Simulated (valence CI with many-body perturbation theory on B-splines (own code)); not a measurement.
## Missing levels of At45+

Computed by valence CI with perturbative core correlation (CI+MBPT): four valence electrons over a frozen Dirac-Fock core [Kr], a basis of 9 s, 9 p, 10 d, 8 f, 5 g, 3 h, 1 i functions for each j, with the one-electron correlation potential Σ1 (screened to all orders), the two-electron term Σ2, the three-electron term Σ3, Breit, model QED; selected single and double excitations, second order for the rest (own B-spline code, finite nucleus).

The last digits are not significant, and no measured levels were compared; by estimate large intervals hold to a few tenths of a per cent, small ones and those within an open d or f shell to about a per cent. The list stops below the first excitations out of the core. Only levels of the ground parity were solved; by the run's estimate the other parity begins above the list, which can be wrong where configurations are misplaced.

| Level | E (eV) |
| --- | --- |
| (4d3/2^4) J=0 | 0.000 |
| (4d3/2^3 4d5/2) J=1 | 33.916 |
| (4d3/2^3 4d5/2) J=4 | 39.975 |
| (4d3/2^3 4d5/2) J=2 | 41.156 |
| (4d3/2^3 4d5/2) J=3 | 42.650 |
| (4d3/2^2 4d5/2^2) J=0 [a] | ? |
| (4d3/2^2 4d5/2^2) J=2 [a] | 72.149 |
| (4d3/2^2 4d5/2^2) J=4 [a] | 73.746 |
| (4d3/2^2 4d5/2^2) J=3 [a] | ? |
| (4d3/2^2 4d5/2^2) J=5 | 76.507 |
| (4d3/2^2 4d5/2^2) J=6 | 78.237 |
| (4d3/2^2 4d5/2^2) J=1 | 78.507 |
| (4d3/2^2 4d5/2^2) J=3 [b] | ? |
| (4d3/2^2 4d5/2^2) J=4 [b] | 80.588 |
| (4d3/2^2 4d5/2^2) J=2 [b] | 81.195 |
| (4d3/2^2 4d5/2^2) J=2 [c] | ? |
| (4d3/2^2 4d5/2^2) J=4 [c] | ? |
| (4d3/2^2 4d5/2^2) J=2 [d] | ? |
| (4d3/2^2 4d5/2^2) J=0 [b] | 102.784 |
| (4d3/2 4d5/2^3) J=4 [a] | 112.003 |

Levels are named by their leading jj configuration (3d3/2^4 stands for four electrons in 3d with j = 3/2), which in mixed levels can hold well under half, so a name can repeat and another be missing. Letters in brackets count levels of one name in rising energy.

Problem. The levels stand in rising order. What does the calculation give for the missing energies?

Solution. (4d3/2^2 4d5/2^2) J=0 [a] 72.059; (4d3/2^2 4d5/2^2) J=3 [a] 74.334; (4d3/2^2 4d5/2^2) J=3 [b] 80.010; (4d3/2^2 4d5/2^2) J=2 [c] 87.089; (4d3/2^2 4d5/2^2) J=4 [c] 89.335; (4d3/2^2 4d5/2^2) J=2 [d] 95.135.

Run time: the run behind this took 1.9 min of wall time on one thread of Arm Neoverse V2. The host was shared with other jobs.
